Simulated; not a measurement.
The numbers below are computed, except where a source is named.
All-electron atom: Ne IV in [He] 2s2 2p3. Level of theory: scalar-relativistic Kohn-Sham, r2SCAN, spin-unpolarised, spherical densities, finite nucleus; meta-GGA in the generalised Kohn-Sham scheme; Fermi nuclear charge, rms radius 3.0055 fm (a radial shooting solver on a logarithmic mesh with Libxc functionals).

Normalised radial functions P(r) = r R(r), r in bohr:

```
   r/bohr * 1s, o 2p (the largest magnitude, 2.27, reaches the edge; | marks zero, & curves that meet)
  0.01239 o               *
  0.01665 o                    *
  0.02257 o                          *
  0.03035 |o                               *
  0.04113 |o                                      *
  0.05574 | o                                            *
  0.07494 |  o                                                 *
   0.1016 |    o                                                 *
   0.1365 |       o                                            *
   0.1851 |           o                                *
   0.2488 |                o               *
   0.3372 |                  *  o
    0.457 |        *                o
   0.6144 |  *                       o
   0.8327 |*                     o
    1.119 *                o
    1.517 *        o
     2.04 *   o
    2.765 *o
```

1s: eigenvalue -922.14 eV, 0 radial nodes, <r> = 0.158 bohr, 90 % of the charge inside 0.282 bohr. 2p: eigenvalue -80.970 eV, 0 radial nodes, <r> = 0.755 bohr, 90 % of the charge inside 1.25 bohr.

The calculation behind this needed 0.04 s of wall time on one thread of Arm Neoverse V2. The host was shared with other jobs.
